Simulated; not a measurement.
Final energies of [Sn(OH)3]+ ([OH][Sn+]([OH])[OH]) in kcal/mol relative to the state "singlet", each level at its own relaxed geometry (unnamed code in def2-TZVP with def2 ECPs; open shells unrestricted; singlets unrestricted at PBE, unrestricted at r2SCAN, unrestricted at B3LYP (VWN5), unrestricted at PBE0). A star marks a level that ends at another structure (bonds, symmetry or shape) than PBE0. These are local relaxations, not a global search.

The multiplicity alone is fixed; the levels may sit in different spatial states of the open shells.

The structure taken as zero, at PBE0/def2-TZVP with def2 ECPs:

```xyz
7

Sn     0.0648    -0.1125     0.1204
O      1.7776    -0.4996    -0.5768
H      2.0237    -0.0678    -1.4070
O     -0.3078    -1.0044     1.7360
H     -1.1792    -0.8276     2.1205
O     -1.2819     1.0253    -0.5814
H     -1.0972     1.4865    -1.4117
```
Charge +1, spin multiplicity 1.

| state | ends at PBE0 as | PBE | r2SCAN | B3LYP (VWN5) | PBE0 |
|---|---|---|---|---|---|
| singlet | bonds of the start, trigonal planar (Cs) | 0.0 | 0.0 | 0.0 | 0.0 |
| triplet | bonds of the start, pyramidal, angles summing to 276° (Cs) | 39.9* | 41.8 | 44.4 | 48.5 |

* triplet, PBE: same bonds, pyramidal, angles summing to 274° (C1); against PBE0: O–Sn 1.97/2.08/2.09 against 1.93/2.04 Å; H–O–Sn–O torsions 16/73/83/136/155/173° against 87/144/145/174°, perhaps another electronic state.

Spin–orbit coupling is left out, which matters for heavy atoms.
